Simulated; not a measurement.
A set of 12 reactions (ligand exchange), with CCSD(T)/CBS values in kJ/mol:

```json
{"reaction": "`C[SiH2][GeH2][Cl]` + NH₃ → `C[SiH2]N` + `[Cl][GeH3]`", "ΔE": "-23.2"}
{"reaction": "`[OH][InH][S][SiH2]F` + `N[SiH](O)O` → `O[SiH](O)N[SiH2]F` + `[OH][InH][SH]`", "ΔE": "-2.6"}
{"reaction": "`FC[SiH]1C[SiH2]1` + NH₃ → `N[SiH]1C[SiH2]1` + `CF`", "ΔE": "-92.0"}
{"reaction": "`Cl[SiH](Cl)[O][GeH3]` + `OC(F)(F)F` → `FC(F)(F)O[SiH](Cl)Cl` + `[OH][GeH3]`", "ΔE": "43.6"}
{"reaction": "`FB[Si](F)(F)F` + `[AsH3]` → `FB[AsH2]` + `F[SiH](F)F`", "ΔE": "-51.9"}
{"reaction": "`C[SiH2]C[SiH3]` + H–F → `F[SiH2]C[SiH3]` + CH₄", "ΔE": "-141.2"}
{"reaction": "`[CH3][Ta]([NH2])([F])=[S]` + HCl → `[NH2][Ta]([F])(=[S])[Cl]` + CH₄", "ΔE": "-173.3"}
{"reaction": "`N[SiH]([GaH2])BF` + HCl → `N[SiH](Cl)BF` + `[GaH3]`", "ΔE": "-92.9"}
{"reaction": "`[BH2][GeH2][SiH2]C` + HCl → `[BH2][GeH2][Cl]` + `C[SiH3]`", "ΔE": "-47.0"}
{"reaction": "`[F][Hf]([Cl])([Cl])[Br]` + NH₃ → `[NH2][Hf]([F])([Cl])[Br]` + HCl", "ΔE": "85.5"}
{"reaction": "`CCB(N)Br` + `O[SiH3]` → `NB(Br)O[SiH3]` + `CC`", "ΔE": "-117.6"}
{"reaction": "`[BH2][GeH2][SiH2]C` + `[NH2][AlH][SeH]` → `B[NH][AlH][SeH]` + `C[SiH2][GeH3]`", "ΔE": "-132.3"}
```

Program: an electronic-structure code. Geometries: PBE0-D4/def2-TZVP. ΔE: electronic, gas phase. CCSD(T)/CBS adds triple-zeta CCSD(T) − MP2 to the extrapolated MP2 energy (def2 sets, frozen cores). This one scheme is used for every species. DFT in def2-TZVPP. B3LYP here is the variant with VWN-RPA as its local correlation; programs differ in this. def2 core potentials past Kr. For As, Br, Ga, Ge, Hf, In, Se, Ta outer-core shells are correlated without core-valence functions, which leaves a few kJ/mol of doubt a bond. Scalar relativity is left out up to krypton. Each species was taken in one conformer, which may not be the lowest. Close contacts that the SMILES don't draw, and that count in the energies: F···In 2.62 Å in `[OH][InH][S][SiH2]F`; H···Si 1.63 Å in `FC[SiH]1C[SiH2]1`.

(1) Give the mean, mean absolute and largest difference (level minus CCSD(T)/CBS, kJ/mol) for: PBE-D4, r2SCAN-D4, ωB97X-V, ωB97M-V, B2PLYP, PBE0, B3LYP, HF/def2-TZVPP, SCS-MP2/def2-TZVPP, CCSD/def2-TZVPP, MP2/def2-QZVPP, HF/CBS(def2), MP2/CBS(def2), CCSD/CBS(def2). (An estimate is asked.)

The largest T1 diagnostic in the set is 0.020, for `[CH3][Ta]([NH2])([F])=[S]` (customary mark 0.02).

CCSD(T)/CBS is a level of theory with its own doubt, and the functionals carry their triple-zeta basis error, so these figures describe this set and don't rank the functionals.

## Answers

(1) The calculation gave: 
| level | mean | mean absolute | largest |
| --- | --- | --- | --- |
| PBE-D4 | 5.6 | 6.6 | 14.7 |
| r2SCAN-D4 | -1.8 | 2.9 | -9.0 |
| ωB97X-V | -3.5 | 4.9 | -9.6 |
| ωB97M-V | -2.4 | 4.7 | 10.1 |
| B2PLYP | -5.7 | 6.1 | -11.6 |
| PBE0 | 0.9 | 2.2 | 5.3 |
| B3LYP | -5.5 | 6.7 | -15.1 |
| HF/def2-TZVPP | -15.5 | 18.0 | -38.5 |
| SCS-MP2/def2-TZVPP | -6.1 | 6.4 | -12.2 |
| CCSD/def2-TZVPP | -2.6 | 3.7 | -9.6 |
| MP2/def2-QZVPP | -3.6 | 4.3 | -10.1 |
| HF/CBS(def2) | -16.1 | 18.8 | -39.4 |
| MP2/CBS(def2) | -2.8 | 4.4 | -10.6 |
| CCSD/CBS(def2) | -1.5 | 2.2 | -4.4 |

Wall-clock times of runs on species here (2 to 14 atoms): PBE-D4/def2-TZVPP single point (41 runs), 0.2 to 14 s each on 2 to 4 threads, plus one NVIDIA H100 GPU for 2 of the runs; r2SCAN-D4/def2-TZVPP single point (41 runs), 0.5 to 17 s each on 2 to 4 threads, plus one NVIDIA H100 GPU for 2 of the runs; B97M-V/def2-TZVPP single point (37 runs), 0.45 to 20 s each on 2 to 4 threads; MP2/def2-QZVPP single point (29 runs), 3.6 to 52 s each on 2 to 4 threads, plus one NVIDIA H100 GPU for 2 of the runs; PBE0-D4/def2-TZVP relaxation (41 runs), 0.65 s to 2.7 min each on 2 to 4 threads, plus one NVIDIA H100 GPU for 2 of the runs; PBE0-D4/def2-TZVP vibrational analysis (37 runs), 1.2 s to 4.6 min each on 2 to 4 threads. They ran on various AMD EPYC, Arm Neoverse and Intel Xeon processors (where recorded). Some hosts and some GPUs were shared, so the times are rough. The program was a development build.
